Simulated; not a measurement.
ClFGe, SMILES `[F][Ge][Cl]` (charge 0, multiplicity 3).

Cartesian coordinates (Å):
SMILES: [Cl][Ge][F]
```xyz
3

F     -1.5841    -0.3992     0.0000
Ge    -0.1911     0.6747     0.0000
Cl     1.7752    -0.2755     0.0000
```
Charge 0, spin multiplicity 3.

### Question
Give the CASSCF energy and the corrected energy for the program with frozen-core fic-MRCISD+Q@CASSCF(2e,2o)/cc-pVTZ // B3LYP-D3(BJ)/def2-TZVP.

### Answer

A triplet with two electrons in two orbitals is a single configuration, so the natural occupations are 1.00, 1.00 by construction and the CASSCF energy equals the restricted open-shell Hartree–Fock energy, -2634.3996 Ha. The corrected energy is -2634.9986 Ha and the weight of the reference comes out as 0.885.
